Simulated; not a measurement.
Program: an electronic-structure code.

Input file:

```yaml
crystal:
  periodic: [false, false, false]
  atoms:
    - { symbol: Sn, position_ang: [-0.513408, -1.310613, -1.580191] }
    - { symbol: H, position_ang: [1.191902, -1.33273, -1.592078] }
    - { symbol: H, position_ang: [-1.048401, -1.865852, -3.111458] }
    - { symbol: H, position_ang: [-1.128114, -2.355056, -0.388008] }
    - { symbol: H, position_ang: [-1.09202, 0.277649, -1.368976] }
    - { symbol: H, position_ang: [1.501036, -0.425643, 1.119582] }
    - { symbol: O, position_ang: [0.586528, -0.154863, 1.097358] }
    - { symbol: Si, position_ang: [0.217221, 1.439781, 1.388223] }
    - { symbol: H, position_ang: [0.765793, 2.323214, 0.331273] }
    - { symbol: H, position_ang: [-1.254161, 1.527886, 1.411661] }
    - { symbol: H, position_ang: [0.773522, 1.876327, 2.692714] }
basis:
  gaussian: { orbitals: def2-SVP }
hamiltonian:
  xc: { name: BHLYP }
  dispersion: d4
neb:
  order_check: false
  images: 9
  f_tol: 0.05
  max_iterations: 8
  initial_path: linear
  final_atoms:
    - { symbol: Sn, position_ang: [-1.05246312, -0.83397991, -1.24023654] }
    - { symbol: H, position_ang: [2.51247341, -1.87581846, 0.38452426] }
    - { symbol: H, position_ang: [-0.10070683, -0.84584746, -2.64855655] }
    - { symbol: H, position_ang: [-1.34242439, -2.38596669, -0.6127926] }
    - { symbol: H, position_ang: [-2.48390574, 0.07091357, -1.4350016] }
    - { symbol: H, position_ang: [1.96761462, -1.35337589, 0.40151546] }
    - { symbol: O, position_ang: [0.02436605, 0.09544632, 0.13008639] }
    - { symbol: Si, position_ang: [0.09858165, 1.45619345, 1.03609127] }
    - { symbol: H, position_ang: [0.18068323, 2.67096287, 0.18385027] }
    - { symbol: H, position_ang: [-1.10304282, 1.59729173, 1.89915564] }
    - { symbol: H, position_ang: [7.29872193, 7.40428047, 7.901464] }
```

Launched with:

```bash
$ dft run input.yaml --threads 2 --pin off --max-ram 3072MiB --backend cpu --events-out ev --progress --plain --runs-dir out
```

Problem. What happens when this is run, and what is wrong with the input?

Solution. One atom of the last end point was typed 6 Å (or 6 cell lengths) along each axis away from where it belongs. The program accepted the input, but its numbers aren't properties of this system. The run was cut off at its time limit.

```
NEB end point (image 0): max|allowed force component| = 2.325e-2 eV/Å (the criterion of neb.relax_end_points is 1.000e-2)
WARN: NEB end point (image 10): max|allowed force component| = 7.657e-1 eV/Å (the criterion of neb.relax_end_points is 1.000e-2). That is over neb.f_tol: it is no minimum, so the barrier can be far off. Relax it first
NEB iter   1: max|band force component| = 7.409e0 eV/Å  barrier→ = 12.7641 eV  barrier← = 5.3797 eV  Δτ_max = 0.2000 Å  (485 SCF iters)
NEB iter   2: max|band force component| = 4.312e0 eV/Å  barrier→ = 10.3421 eV  barrier← = 2.9578 eV  Δτ_max = 0.2000 Å  (312 SCF iters)
NEB iter   3: max|band force component| = 8.352e0 eV/Å  barrier→ = 8.9877 eV  barrier← = 1.6033 eV  Δτ_max = 0.1020 Å  (284 SCF iters)
NEB iter   4: max|band force component| = 1.930e0 eV/Å  barrier→ = 8.3929 eV  barrier← = 1.0085 eV  Δτ_max = 0.2000 Å  (283 SCF iters)
Error: SIGTERM received: run cancelled behind 433 evaluations of the mean field
```

The BHLYP-D4/def2-SVP path search behind this (11 atoms in its input) was stopped at its time limit after 90 s of wall time on 2 threads of Intel Xeon Platinum 8488C (Sapphire Rapids), with a peak memory of 0.24 GiB. The host was shared, so the time is rough. The program was a development build.
